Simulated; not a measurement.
**An elementary step**

Start structure (AlH$_{3}$O$_{2}$F$_{2}$, singlet), relaxed at PBE0-D4/def2-TZVP:

```xyz
8
angstrom
Al -0.9597 -0.3158 -0.3557
H -1.1713 -1.5462 -1.2965
F -0.5113 1.1475 -1.0570
F -1.8064 -0.1834 1.0661
H 0.6961 -0.1728 1.4987
O 0.7926 -0.4406 0.5710
O 1.7681 0.4564 0.0492
H 1.1919 1.0549 -0.4758
```

The step: AlH₃O₂F₂ ([OH][OH][AlH]([F])[F]) → AlHO₂F₂ ([F][Al]1([F])[O][OH]1) + H₂; bonds formed: Al1–O7, H2–H5; dative contacts that become bonds: Al1–O6; bonds broken: Al1–H2, H5–O6. Computed with an electronic-structure code (basis: def2-TZVPP and def2-QZVPP); correlated methods freeze the cores. Extrapolation: Hartree–Fock as exp(−7.88 √X), correlation as X^−2.97. Energies below are by CCSD(T) at an estimated basis limit (MP2 extrapolated from triple and quadruple zeta, plus CCSD(T) − MP2 in triple zeta).

(1) What are the electronic barrier and the energy of the step, from the start structure to the end structure? (To be estimated.)

The T1 diagnostic stays at or below 0.014.

Answers

(1) By the calculation: Barrier 25.81 kcal/mol; step energy -5.13 kcal/mol (downhill); reverse barrier, their difference, 30.94 kcal/mol. Barrier and step energy count from the start structure, the reverse barrier from the end structure.

The saddle point: One imaginary mode of 1129i cm⁻¹.
```csv
pair,start (Å),saddle (Å),end (Å)
Al1–O6,1.99,1.85,1.76
Al1–O7,2.86,2.82,1.89
H2–H5,3.63,1.07,0.75
Al1–H2,1.56,1.74,2.72
H5–O6,0.97,1.23,4.05
```

Zero-point energy (harmonic, PBE0-D4): ZPE is 26.72 kcal/mol at the start and 23.40 kcal/mol at the saddle, so the barrier goes from 25.81 to 22.48 kcal/mol.

First-order rate constant out of the start structure at 298 K by transition-state theory, with harmonic vibrational free energies alone and no tunnelling: ΔA‡ = 22.12 kcal/mol, so k = (kB T/h) exp(−ΔA‡/kB T) ≈ 10^-3 s⁻¹ (an order of magnitude at best: rotation, the number of equivalent paths and anharmonicity are left out).

Labels in which every atom is bracketed show which atoms are joined, not bond orders.

For scale, one of the runs: CCSD(T)/def2-TZVPP, 208 basis functions, launched by `dft run in.yaml --threads 4 --pin off --events-out ev --progress --plain --max-ram 9574MiB`. Hardware: 4 CPU threads of an AMD EPYC 7R43, shared host. Wall time 120 s; peak host memory 3 GiB.
